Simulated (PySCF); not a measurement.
Unknown compound

An unknown has the formula C$_{5}$H$_{12}$Si$_{2}$. Its calculated NMR data are:

$^{1}$H NMR (600 MHz, computed): δ 7.29 (m, 1H), 7.16 (m, 1H), 4.24 (m, 2H), 4.23 (d, 3H), 0.74 (m, 2H), 0.25 (m, 2H), -0.23 (m, 1H).

$^{13}$C{$^{1}$H} NMR (computed): δ 157.8 (CH), 152.9 (CH), 3.2 (CH2, 2C), -8.1 (CH).

Calculated, not measured (PySCF 2.14): GFN2-xTB geometry, shieldings: GIAO PBE0/pcSseg-1. Single conformer, no solvent, no relativistic terms, rapidly exchanging positions averaged.

References, each an isolated molecule treated in the same way: $^{1}$H (σref 31.72) and $^{13}$C (σref 186.93) against TMS.

Which of these isomers gave the spectra?
A. C#C[Si@H]([SiH3])C(C)C
B. C#CCC(C)([SiH3])[SiH3]
C. C#C[C@@H]([SiH3])[C@H](C)[SiH3]
D. C=C(C)/C([SiH3])=C\[SiH3]
E. C=CC/C([SiH3])=C/[SiH3]
F. [SiH3]/C=C/[SiH2]C1CC1

Results:

F. 

1. The formula gives 2 degrees of unsaturation (1 ring in the answer).
2. 4 carbon signals for 5 carbons: some carbons are equivalent by symmetry or fast rotation.
3. Carbon types of the structure: 3 × CH, 2 × CH2, leaving 5 H on heteroatoms.
4. δC 157.8, 152.9: alkene CH; as expected for a trigonal carbon in a double bond.
5. δC 3.2, -8.1: three-membered-ring carbon; carbons of three-membered rings are unusually shielded.
6. δH 7.29, 7.16: hydrogen on an alkene CH; olefinic region.
7. δH 4.24: hydrogen on a silicon bonded to 2 C.
8. δH 0.74, 0.25, -0.23: hydrogen on a three-membered-ring carbon; cyclopropane-type protons are shielded by the ring.

The others: C#CCC(C)([SiH3])[SiH3] would give 5 carbon signals, not 4; C#C[Si@H]([SiH3])C(C)C would give 5 carbon signals, not 4; C=C(C)/C([SiH3])=C\[SiH3] would give 5 carbon signals, not 4; C#C[C@@H]([SiH3])[C@H](C)[SiH3] would give 5 carbon signals, not 4; C=CC/C([SiH3])=C/[SiH3] would give 5 carbon signals, not 4.

Shifts are as computed. Against solution values, carbons near 30 ppm lie about +3 ppm off and those near 130 ppm about +5 ppm. Of 1309 compounds with measured shifts, 239 miss one by over three times the rms of a fit or turn the order of signals round; such compounds aren't used in these exercises. Multiplicities follow the n + 1 count of equivalent neighbours, as no J values were calculated; m marks all less simple cases, F and P coupling included.

Time and hardware: 6 timed runs behind this (PBE0/pcSseg-1 NMR shielding; inputs of 19 atoms) took 57 to 75 s of wall time each (median 62 s), on one thread of Arm Neoverse N1. The hosts were shared, so the times are rough.
